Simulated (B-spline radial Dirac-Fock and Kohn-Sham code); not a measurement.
# What relativity does to the binding energies of At³⁸⁺

System: At³⁸⁺ in the configuration [Kr] 4d10 4f1.

Both columns are ΔSCF binding energies of the configuration average from a radial B-spline solver: non-relativistic Hartree-Fock with a point nucleus, and Dirac-Fock with a finite nucleus and the Coulomb interaction alone, averaged over the two j levels with weights 2j+1.

```csv
shell,Hartree-Fock (eV),Dirac-Fock (eV),shift (eV),shift (%)
1s,87278.2,97872.9,+10594.75,+12.14
2s,16279.3,19161.6,+2882.29,+17.71
2p,15731.0,16717.1,+986.12,+6.27
3s,5169.1,5917.0,+747.97,+14.47
3p,4909.8,5199.8,+289.94,+5.91
3d,4434.0,4417.1,-16.89,-0.38
4s,2235.1,2471.3,+236.18,+10.57
4p,2115.5,2210.8,+95.34,+4.51
4d,1897.0,1900.0,+2.99,+0.16
4f,1642.0,1623.0,-19.06,-1.16
```

Relativity binds 1s, 2s, 2p, 3s, 3p, 4s, 4p, 4d more strongly, among those listed most of all 2s in relative terms, and 3d, 4f more weakly, because the contracted s and p shells screen the nucleus better.

Values without a named source are computed, but for edge energies of neutral atoms, which are taken from tables.
